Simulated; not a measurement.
Input:

```yaml
crystal:
  periodic: [false, false, false]
  atoms:
    - { symbol: Hf, position_ang: [-0.790055, 0.779088, -0.009248] }
    - { symbol: F, position_ang: [-1.420894, -0.318809, 1.451321] }
    - { symbol: F, position_ang: [-1.001542, 0.077607, -1.797909] }
    - { symbol: F, position_ang: [-2.163359, 2.126053, -0.021262] }
    - { symbol: F, position_ang: [0.757175, 1.888444, 0.32423] }
    - { symbol: H, position_ang: [0.678347, -1.743344, 0.557605] }
    - { symbol: "N", position_ang: [0.958018, -0.943609, 0.010457] }
    - { symbol: H, position_ang: [1.817483, -0.593427, 0.405294] }
    - { symbol: H, position_ang: [1.164926, -1.272004, -0.920389] }
basis:
  gaussian: { orbitals: def2-SVP }
hamiltonian:
  xc: hf
neb:
  order_check: false
  images: 5
  f_tol: 0.03
  max_iterations: 60
  final_atoms:
    - { symbol: Hf, position_ang: [-0.41600753, 0.78750975, -0.3307213] }
    - { symbol: F, position_ang: [-1.3713295, -1.20660059, 0.63488163] }
    - { symbol: F, position_ang: [-1.43409909, 0.23954085, -1.86361196] }
    - { symbol: F, position_ang: [-1.24399697, 1.62294842, 1.18691393] }
    - { symbol: F, position_ang: [0.59948214, 2.24186898, -1.05225776] }
    - { symbol: H, position_ang: [-0.47431295, -1.47374509, 0.7010173] }
    - { symbol: "N", position_ang: [1.06358034, -0.61832715, 0.21294652] }
    - { symbol: H, position_ang: [1.68808471, -0.46129539, 0.98911638] }
    - { symbol: H, position_ang: [1.58869784, -1.13190078, -0.47818574] }
  initial_path:
    images:
      - { positions_ang: [[-0.790055, 0.779088, -0.009248], [-1.420894, -0.318809, 1.451321], [-1.001542, 0.077607, -1.797909], [-2.163359, 2.126053, -0.021262], [0.757175, 1.888444, 0.32423], [0.678347, -1.743344, 0.557605], [0.958018, -0.943609, 0.010457], [1.817483, -0.593427, 0.405294], [1.164926, -1.272004, -0.920389]] }
      - { positions_ang: [[-0.73066871, 0.85382114, -0.1328353], [-1.34778067, -0.60998836, 1.22124848], [-1.18591942, 0.24837402, -1.83634138], [-1.99008597, 2.02584539, 0.28926226], [0.66858828, 2.06250582, -0.07057667], [0.44882217, -1.62093423, 0.58820209], [1.02747383, -0.92500045, 0.08839231], [1.81195295, -0.68121833, 0.61473947], [1.29771654, -1.353406, -0.76199227]] }
      - { positions_ang: [[-0.67128241, 0.92855428, -0.25642259], [-1.27466734, -0.90116771, 0.99117596], [-1.37029685, 0.41914104, -1.87477375], [-1.81681295, 1.92563778, 0.59978652], [0.58000156, 2.23656764, -0.46538334], [0.21929734, -1.49852446, 0.61879917], [1.09692966, -0.90639191, 0.16632762], [1.8064229, -0.76900966, 0.82418494], [1.43050708, -1.43480801, -0.60359553]] }
      - { positions_ang: [[-0.61189612, 1.00328742, -0.38000989], [-1.20155402, -1.19234707, 0.76110344], [-1.55467427, 0.58990807, -1.91320613], [-1.64353992, 1.82543017, 0.91031079], [0.49141484, 2.41062947, -0.86019], [-0.01022748, -1.3761147, 0.64939626], [1.1663855, -0.88778336, 0.24426293], [1.80089286, -0.85680099, 1.03363041], [1.56329762, -1.51621001, -0.4451988]] }
      - { positions_ang: [[-0.54659993, 0.93136153, -0.36358036], [-1.25814584, -1.19709824, 0.7190295], [-1.51448254, 0.47311899, -1.89667474], [-1.51035894, 1.75793625, 1.00251184], [0.52743727, 2.35437597, -0.92421259], [-0.16492264, -1.40865816, 0.66660327], [1.13211711, -0.79796462, 0.23382413], [1.76329014, -0.72496579, 1.0187924], [1.57176436, -1.38810693, -0.45619445]] }
      - { positions_ang: [[-0.48130373, 0.85943564, -0.34715083], [-1.31473767, -1.20184942, 0.67695557], [-1.47429082, 0.35632992, -1.88014335], [-1.37717796, 1.69044233, 1.09471289], [0.56345971, 2.29812248, -0.98823518], [-0.31961779, -1.44120163, 0.68381028], [1.09784873, -0.70814589, 0.22338532], [1.72568743, -0.59313059, 1.00395439], [1.5802311, -1.26000385, -0.46719009]] }
      - { positions_ang: [[-0.41600753, 0.78750975, -0.3307213], [-1.3713295, -1.20660059, 0.63488163], [-1.43409909, 0.23954085, -1.86361196], [-1.24399697, 1.62294842, 1.18691393], [0.59948214, 2.24186898, -1.05225776], [-0.47431295, -1.47374509, 0.7010173], [1.06358034, -0.61832715, 0.21294652], [1.68808471, -0.46129539, 0.98911638], [1.58869784, -1.13190078, -0.47818574]] }
```

Run as:

```bash
$ dft run input.yaml --threads 2 --pin off --max-ram 3072MiB --backend cpu --events-out ev --progress --plain --runs-dir out
```

Hardware: 2 threads of AMD EPYC 7R43 64-Core Processor (Zen 3), with other jobs on the host.

**Question.** Roughly how long does this run take, and how much memory?

**Answer.** 3.6 min, with a peak of 0.27 GiB, for 23 band iterations.
